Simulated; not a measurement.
C3H9ClGaN (`CC[N](C)[GaH][Cl]`). The species carries charge 0 and has multiplicity 1. Correlated methods include outer-core shells of Ga, which these sets cover unevenly. Scalar relativity is left out up to krypton.

Cartesian coordinates in Å:
```
C -0.738 -1.133 1.367
C 0.332 -0.979 0.296
N 0.302 0.291 -0.399
C -0.840 0.492 -1.256
Ga 1.627 1.501 -0.184
Cl 1.381 3.322 -1.302
H -1.744 -1.073 0.946
H -0.641 -0.351 2.124
H -0.645 -2.103 1.861
H 0.231 -1.795 -0.435
H 1.317 -1.103 0.758
H -0.738 1.424 -1.813
H -0.933 -0.328 -1.983
H -1.782 0.544 -0.696
H 2.869 1.291 0.715
```

(1) Give the diagnostics of a CCSD(T)/def2-TZVPP run (frozen core, the Gaussian-basis code of the program). (Best estimate.)

Answers

(1) The program gave: T1 = 0.0129, largest single amplitude 0.047, largest double 0.028, (T) share of the correlation energy 4.0 %, 9 CCSD cycles. The RHF solution is stable towards an unrestricted one. T1 lies under the customary mark of 0.02 for closed shells.
